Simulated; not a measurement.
Program: an electronic-structure code.

Input file:

```yaml
crystal:
  periodic: [false, false, false]
  atoms:
    - { symbol: Ge, position_ang: [-0.469939, 1.428089, 0.037999] }
    - { symbol: H, position_ang: [-1.03158, 1.778851, 1.433533] }
    - { symbol: H, position_ang: [1.000116, 1.897839, -0.032933] }
    - { symbol: C, position_ang: [-1.536446, 2.297242, -1.370283] }
    - { symbol: H, position_ang: [-2.583817, 1.963158, -1.317869] }
    - { symbol: H, position_ang: [-1.511637, 3.391021, -1.249584] }
    - { symbol: H, position_ang: [-1.137107, 2.043693, -2.363689] }
    - { symbol: H, position_ang: [-0.502968, -0.10737, -0.131763] }
    - { symbol: Si, position_ang: [2.206475, -3.778404, 1.72024] }
    - { symbol: H, position_ang: [1.016989, -4.539354, 1.241949] }
    - { symbol: H, position_ang: [3.005658, -3.317725, 0.549406] }
    - { symbol: H, position_ang: [3.04756, -4.661608, 2.578327] }
    - { symbol: H, position_ang: [1.757093, -2.598333, 2.512567] }
basis:
  gaussian: { orbitals: def2-SVP }
hamiltonian:
  xc: b3lyp
neb:
  order_check: false
  images: 5
  f_tol: 0.05
  max_iterations: 8
  spring: -5.0
  final_atoms:
    - { symbol: Ge, position_ang: [0.69517293, -0.24089845, -1.46534101] }
    - { symbol: H, position_ang: [-1.92220456, 0.16558567, 5.28242758] }
    - { symbol: H, position_ang: [1.87931057, 0.47515206, -2.16010104] }
    - { symbol: C, position_ang: [-0.45528338, 1.10421389, -0.58645779] }
    - { symbol: H, position_ang: [-1.3133306, 0.61761522, -0.0991896] }
    - { symbol: H, position_ang: [0.11404342, 1.6582905, 0.17469345] }
    - { symbol: H, position_ang: [-0.83384026, 1.81962581, -1.33198963] }
    - { symbol: H, position_ang: [-0.11634062, -0.9655719, -2.56728595] }
    - { symbol: Si, position_ang: [1.5395016, -1.85737045, 0.09838456] }
    - { symbol: H, position_ang: [0.40970577, -2.57964735, 0.75780855] }
    - { symbol: H, position_ang: [2.40456561, -2.86060837, -0.59091124] }
    - { symbol: H, position_ang: [2.34733106, -1.18514085, 1.16056665] }
    - { symbol: H, position_ang: [-1.48823452, -0.35414677, 4.93529546] }
  initial_path:
    images:
      - { positions_ang: [[-0.469939, 1.428089, 0.037999], [-1.03158, 1.778851, 1.433533], [1.000116, 1.897839, -0.032933], [-1.536446, 2.297242, -1.370283], [-2.583817, 1.963158, -1.317869], [-1.511637, 3.391021, -1.249584], [-1.137107, 2.043693, -2.363689], [-0.502968, -0.10737, -0.131763], [2.206475, -3.778404, 1.72024], [1.016989, -4.539354, 1.241949], [3.005658, -3.317725, 0.549406], [3.04756, -4.661608, 2.578327], [1.757093, -2.598333, 2.512567]] }
      - { positions_ang: [[-0.31303145, 0.95003026, 0.02279042], [-0.68763434, 1.19880218, 1.58630372], [1.15425173, 1.25807957, -0.19635631], [-1.3305436, 2.05799058, -1.14623962], [-2.37981886, 1.7496018, -1.19086349], [-1.30737208, 3.05479116, -0.81037637], [-0.89382625, 2.00692754, -2.11496263], [-0.57925694, -0.49861741, -0.25254427], [1.92372758, -3.20482664, 1.43494574], [0.85697298, -4.11328026, 1.08472418], [2.85755052, -2.9537628, 0.38444736], [2.6106601, -3.71950909, 2.47115372], [1.34871761, -1.98912789, 2.33487757]] }
      - { positions_ang: [[-0.1561239, 0.47197152, 0.00758184], [-0.34368867, 0.61875336, 1.73907443], [1.30838746, 0.61832014, -0.35977963], [-1.12464121, 1.81873917, -0.92219624], [-2.17582072, 1.5360456, -1.06385799], [-1.10310715, 2.71856132, -0.37116873], [-0.65054551, 1.97016207, -1.86623626], [-0.65554588, -0.88986482, -0.37332554], [1.64098016, -2.63124927, 1.14965148], [0.69695696, -3.68720652, 0.92749935], [2.70944305, -2.58980061, 0.21948871], [2.1737602, -2.77741018, 2.36398043], [0.94034222, -1.37992279, 2.15718814]] }
      - { positions_ang: [[0.00078365, -0.00608722, -0.00762673], [0.00025699, 0.03870454, 1.89184515], [1.46252319, -0.0214393, -0.52320294], [-0.91873881, 1.57948775, -0.69815286], [-1.97182258, 1.32248941, -0.93685248], [-0.89884223, 2.38233148, 0.0680389], [-0.40726476, 1.93339661, -1.61750989], [-0.73183483, -1.28111223, -0.49410682], [1.35823274, -2.05767191, 0.86435722], [0.53694094, -3.26113277, 0.77027453], [2.56133557, -2.22583841, 0.05453007], [1.7368603, -1.83531127, 2.25680715], [0.53196683, -0.77071768, 1.97949871]] }
      - { positions_ang: [[0.23224674, -0.08435763, -0.49353149], [-0.64056353, 0.08099825, 3.02203929], [1.60145232, 0.14409116, -1.06883564], [-0.76425367, 1.42106313, -0.66092117], [-1.75232526, 1.08753134, -0.65763152], [-0.56121368, 2.14098448, 0.10359042], [-0.54945659, 1.89547301, -1.52233647], [-0.52667009, -1.17593212, -1.18516653], [1.4186557, -1.99090476, 0.609033], [0.49452922, -3.03397097, 0.7661192], [2.50907892, -2.4374284, -0.16061703], [1.94035055, -1.6185878, 1.89139365], [-0.14143362, -0.63186071, 2.96476429]] }
      - { positions_ang: [[0.46370984, -0.16262804, -0.97943625], [-1.28138405, 0.12329196, 4.15223343], [1.74038144, 0.30962161, -1.61446834], [-0.60976852, 1.26263851, -0.62368948], [-1.53282793, 0.85257328, -0.37841056], [-0.22358513, 1.89963749, 0.13914193], [-0.69164843, 1.85754941, -1.42716305], [-0.32150536, -1.07075201, -1.87622624], [1.47907865, -1.9241376, 0.35370878], [0.45211749, -2.80680916, 0.76196387], [2.45682226, -2.64901838, -0.37576414], [2.14384081, -1.40186433, 1.52598015], [-0.81483407, -0.49300374, 3.95002987]] }
      - { positions_ang: [[0.69517293, -0.24089845, -1.46534101], [-1.92220456, 0.16558567, 5.28242758], [1.87931057, 0.47515206, -2.16010104], [-0.45528338, 1.10421389, -0.58645779], [-1.3133306, 0.61761522, -0.0991896], [0.11404342, 1.6582905, 0.17469345], [-0.83384026, 1.81962581, -1.33198963], [-0.11634062, -0.9655719, -2.56728595], [1.5395016, -1.85737045, 0.09838456], [0.40970577, -2.57964735, 0.75780855], [2.40456561, -2.86060837, -0.59091124], [2.34733106, -1.18514085, 1.16056665], [-1.48823452, -0.35414677, 4.93529546]] }
```

Launched with:

```bash
$ dft run input.yaml --threads 4 --pin off --max-ram 5120MiB --backend cpu --events-out ev --progress --plain --runs-dir out
```

Question: What does the program answer?

Answer: The input was rejected before any iteration.

```
Error: invalid value for `neb.spring`: must be finite and > 0; got -5 eV/Å²
```

Time and hardware: the B3LYP/def2-SVP path search behind this (13 atoms in its input) lasted 0.02 s of wall time on 4 threads of AMD EPYC 9R45 (Zen 5). The host was shared, and the program was a development build.
